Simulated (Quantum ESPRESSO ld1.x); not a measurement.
The numbers below are computed, except where a source is named.
Species: Hg6+. Configuration: [Xe] 4f14 5d6.

Level of theory: non-relativistic Kohn-Sham, LDA (Slater exchange, Perdew-Wang correlation), spin-polarised, spherical densities, point nucleus; open shells are filled with parallel spins first; relativity is left out, which matters for an element this heavy (ld1.x of Quantum ESPRESSO 7.5).

Energy parts (eV):
part                       energy
total                  -500545.29
kinetic                 500384.32
electron-nucleus      -1185815.39
Hartree                 194063.71
exchange-correlation     -9177.93

Orbitals (lengths in bohr, moments of r in powers of bohr):
orbital  occ.  eigenvalue (eV)      <r^2>   <1/r>
1s up       1         -75056.2  0.0004789   79.41
1s down     1         -75056.2  0.0004789   79.41
2s up       1         -12640.5   0.007441   18.70
2s down     1         -12640.1   0.007441   18.70
2p up       3         -12166.2   0.005485   18.74
2p down     3         -12165.9   0.005485   18.75
3s up       1         -3042.92    0.04599   7.253
3s down     1         -3042.67    0.04599   7.253
3p up       3         -2817.91    0.04229   7.212
3p down     3         -2817.67    0.04228   7.212
3d up       5         -2396.78    0.03251   7.147
3d down     5         -2396.44    0.03251   7.147
4s up       1         -719.364     0.2195   3.180
4s down     1         -718.930     0.2194   3.180
4p up       3         -621.769     0.2247   3.094
4p down     3         -621.308     0.2245   3.095
4d up       5         -441.735     0.2351   2.916
4d down     5         -441.195     0.2348   2.917
4f up       7         -199.241     0.2655   2.583
4f down     7         -198.574     0.2637   2.588
5s up       1         -178.489      1.074   1.357
5s down     1         -175.575      1.070   1.363
5p up       3         -145.943      1.232   1.259
5p down     3         -142.906      1.228   1.263
5d up       5         -92.5118      1.770   1.036
5d down     1         -89.3995      1.786   1.035
6s up       0         -65.8538      4.737  0.6265
6s down     0         -64.1466      4.872  0.6152
6p up       0         -55.8166      5.685  0.5725
6p down     0         -54.4222      5.874  0.5607

The highest occupied level is 5d down at -89.399 eV. For comparison, the ionisation energy in NIST's Atomic Spectra Database is 93 eV (measured). In exact Kohn-Sham theory the highest level is minus the ionisation energy, but local and semilocal functionals leave it too shallow, through self-interaction and a potential that decays too fast; potentials with the right tail come closer. Virial ratio -V/T = 2.00032. Summed over all electrons, <r^2> = 28.72 bohr^2, which gives a Langevin (diamagnetic) susceptibility term of -22.7 x 10^-6 cm^3/mol. Spin moment in Bohr magnetons: 4.

Timing: the calculation behind this needed 1.6 s of wall time on one thread (processor not recorded).
